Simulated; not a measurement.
Species: Sr II. Configuration: [Kr] 5s0.5 5p0.5 (fractional occupations, a model configuration). All-electron calculation, scalar-relativistic Kohn-Sham, exchange-only r2SCAN, spin-polarised, spherical densities, finite nucleus; open shells are filled with parallel spins first (spin-orbit coupling, left out, can overturn this in heavy ions); meta-GGA in the generalised Kohn-Sham scheme; Fermi nuclear charge, rms radius 4.224 fm. Program: a radial shooting solver on a logarithmic mesh with Libxc functionals.

Radial electron density D(r) = 4 pi r^2 rho(r):

```
   r/bohr * D(r) (the largest magnitude, 57.3, reaches the edge; | marks zero)
 0.005827 |          *
 0.007834 |                *
  0.01062 |                        *
  0.01428 |                                 *
  0.01919 |                                         *
   0.0258 |                                             *
  0.03497 |                                           *
  0.04702 |                                      *
  0.06321 |                                      *
  0.08499 |                                             *
   0.1152 |                                                      *
   0.1549 |                                                 *
   0.2082 |                                   *
   0.2799 |                                *
   0.3794 |                                       *
   0.5101 |                                *
   0.6858 |                *
    0.922 |       *
     1.24 |      *
     1.68 |    *
    2.259 | *
    3.037 *
    4.083 *
    5.533 *
    7.439 *
       10 *
    13.45 *
```

D(r) has 3 maxima, at r = 0.0275, 0.122, 0.398 bohr, and minima at 0.0561, 0.252 bohr, inside which lie 2.05, 11.02 electrons.

Time and hardware: the calculation behind this took 0.16 s of wall time on one thread (processor not recorded).
